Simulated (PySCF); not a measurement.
Ga(H)(Cl)(OH) (ClGaH₂O), SMILES [OH][GaH][Cl]. Atoms are numbered in the order given.

```xyz
5

Ga    -0.3710    -0.3929     0.0000
H     -1.8741    -0.7689     0.0000
Cl     0.2841     1.6333     0.0000
O      0.9799    -1.5442     0.0000
H      0.7068    -2.4644     0.0000
```
Charge 0, spin multiplicity 1.

Geometry: PBE0-D3(BJ)/def2-TZVP. One conformer was computed; it need not be the lowest.

Calculation: PBE0/def2-TZVPD in PySCF.

Mulliken values depend strongly on the basis, most of all with diffuse functions as here. Atomic charges (e):

```json
[
 {"atom": "Ga1", "meta-Löwdin": "0.74", "Mulliken": "0.61", "IAO": "0.86"},
 {"atom": "H2", "meta-Löwdin": "-0.07", "Mulliken": "-0.15", "IAO": "-0.14"},
 {"atom": "Cl3", "meta-Löwdin": "?", "Mulliken": "-0.29", "IAO": "-0.32"},
 {"atom": "O4", "meta-Löwdin": "?", "Mulliken": "-0.46", "IAO": "-0.77"},
 {"atom": "H5", "meta-Löwdin": "?", "Mulliken": "0.29", "IAO": "0.37"}
]
```

**Question.** Fill in the missing entries. (Estimate from the structure and the level; the computed values follow.)

**Answer.** 
- Cl3, meta-Löwdin: -0.29
- O4, meta-Löwdin: -0.72
- H5, meta-Löwdin: 0.34
